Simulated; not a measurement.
Gas-phase electronic energies from the program, PBE0-D4/def2-TZVP geometries. CBS: MP2 limit from def2 TZ/QZ plus the TZ coupled-cluster correction, frozen cores. DFT in def2-TZVPP. B3LYP here is the variant with VWN-RPA as its local correlation; programs differ in this. Scalar relativity is left out up to krypton.

`B[N](C)[ZnH]` + `CN(C)C` → `C[N](C)[ZnH]` + `BN(C)C`  (formal exchange of groups at a Zn–N bond)

```tsv
level	ΔE (kJ/mol)	difference from CCSD(T)/CBS
B3LYP-D4	10.1	-4.9
B2PLYP	12.4	-2.6
HF/def2-TZVPP	19.0	4.0
SCS-MP2/def2-TZVPP	16.5	1.5
CCSD/def2-TZVPP	17.2	2.2
CCSD(T)/def2-TZVPP	17.4	2.4
HF/def2-QZVPP	18.8	3.8
MP2/def2-QZVPP	15.3	0.3
HF/CBS(def2)	18.7	3.7
CCSD/CBS(def2)	14.8	-0.2
CCSD(T)/CBS	15.0	0
```

Largest T1 diagnostic among the species: 0.016.

From PBE to PBE0 (25 % exact exchange), in def2-TZVPP and without D4, ΔE moves by +3.4 kJ/mol.

CCSD(T)/CBS has its own doubt, a few kJ/mol, so smaller differences from it don't rank the levels.

Wall times of runs on species here: CCSD(T)/def2-TZVPP single point (2 runs), 94 s to 3.8 min each. They ran on 2 to 4 threads of Intel Xeon Platinum 8488C (where recorded). Some shared hosts; development build.
